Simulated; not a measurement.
The numbers below are computed, except where a source is named.
All-electron atom: S3+ in [Ne] 3s2 3p1. Level of theory: Dirac Kohn-Sham, BLYP, spin-unpolarised, spherical densities, finite nucleus; open shells fill j = l - 1/2 first; Fermi nuclear charge, rms radius 3.2611 fm (a radial shooting solver on a logarithmic mesh with Libxc functionals).

Normalised radial functions P(r) = r R(r) (large component), r in bohr:

```
   r/bohr * 2p1/2, o 3p1/2 (the largest magnitude, 1.45, reaches the edge; | marks zero, & curves that meet)
  0.00837                             &
  0.01064                             &
  0.01363                             &
  0.01733                             o*
  0.02221                             o*
  0.02846                             |o*
  0.03618                             |o*
  0.04637                             |o  *
  0.05942                             | o   *
  0.07554                             |  o    *
   0.0968                             |   o      *
    0.124                             |    o         *
   0.1577                             |     o            *
   0.2021                             |      o               *
   0.2569                             |       o                 *
   0.3292                             |      o                   *
   0.4218                             |    o                   *
   0.5363                             |o                   *
   0.6872                         o   |              *
   0.8806                   o         |        *
    1.119               o             |    *
    1.435             o               | *
    1.838               o             *
    2.337                   o         *
    2.995                        o    *
    3.807                           o *
    4.879                            o*
    6.252                             &
```

2p1/2: eigenvalue -199.20 eV, 0 radial nodes, <r> = 0.439 bohr, 90 % of the charge inside 0.732 bohr. 3p1/2: eigenvalue -40.265 eV, 1 radial node at r = 0.568 bohr, <r> = 1.66 bohr, 90 % of the charge inside 2.51 bohr.

Cost: the calculation behind this took 0.06 s of wall time on one thread (processor not recorded).
